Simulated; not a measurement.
**A rate constant, worked out**

An elementary step of BPH₅Br, singlet (BH₂Br ([BH2][Br]) + PH₃ → BPH₄ ([BH2][PH2]) + HBr; B–Br, H–P broken or loosened, Br–H formed or tightened). The start structure is the complex of the reactants, bound by 0.82 eV, and the electronic barrier above it is 1.754 eV by CCSD(T) at an estimated basis limit (MP2 extrapolated from triple and quadruple zeta, plus CCSD(T) − MP2 in triple zeta). Program: an electronic-structure code. Basis: def2-TZVPP and def2-QZVPP. Cores are frozen in the correlated methods. Filled d shells of the heavier atoms are correlated. The def2 sets are not built for correlating such inner shells, so the correlated values are less sure here. Extrapolation: Hartree–Fock as exp(−7.88 √X), correlation as X^−2.97. Harmonic wavenumbers at PBE0-D4/def2-TZVP, in cm⁻¹:

Start: 130, 214, 404, 466, 568, 659, 745, 895, 958, 1038, 1109, 1110, 1135, 2460, 2508, 2519, 2529, 2604.

Saddle: 417i, 214, 280, 428, 469, 567, 697, 745, 747, 906, 977, 1116, 1124, 1395, 2434, 2450, 2618, 2735.

Task: Work out the transition-state-theory rate constant at 400 K from these numbers alone (harmonic vibrations; rotation, path degeneracy and anharmonicity left out), and the Wigner tunnelling factor. Use 1 cm⁻¹ = 1.2398 × 10⁻⁴ eV and k_B = 8.617 × 10⁻⁵ eV/K.

Result: Zero-point energies, half the sums: start 22051/2 cm⁻¹ = 1.3670 eV; saddle, real modes only, 19902/2 cm⁻¹ = 1.2338 eV.
Barrier with zero-point energy: 1.754 + 1.2338 − 1.3670 = 1.6208 eV.
k_BT = 0.03447 eV, so the barrier is 47.02 k_BT.
Vibrational partition functions from the zero-point level, ln q = −Σ ln(1 − exp(−hν/k_BT)): start 2.541, saddle 2.001.
k = (k_BT/h) exp(ln q‡ − ln q) exp(−E0/k_BT), with log₁₀(k_BT/h in s⁻¹) = 12.92: log₁₀ k = 12.92 + (-0.540 − 47.02)/2.3026 = -7.73, so k ≈ 2 × 10^(-8) s⁻¹.
Wigner factor: 1 + (hν‡/k_BT)²/24 = 1 + (1.50)²/24 = 1.09. A change of 1 kcal/mol (0.043 eV) in the barrier would change k by a factor of 3.5 at this temperature.

The T1 diagnostic stays at or below 0.013.

Labels in which every atom is bracketed show which atoms are joined, not bond orders.

For scale, one of the runs: CCSD(T)/def2-TZVPP, 191 basis functions (an equivalent command: `dft run in.yaml --threads 4`). Time: 46 s of wall clock on 4 CPU threads; the host was shared. Peak host memory: 2 GiB.
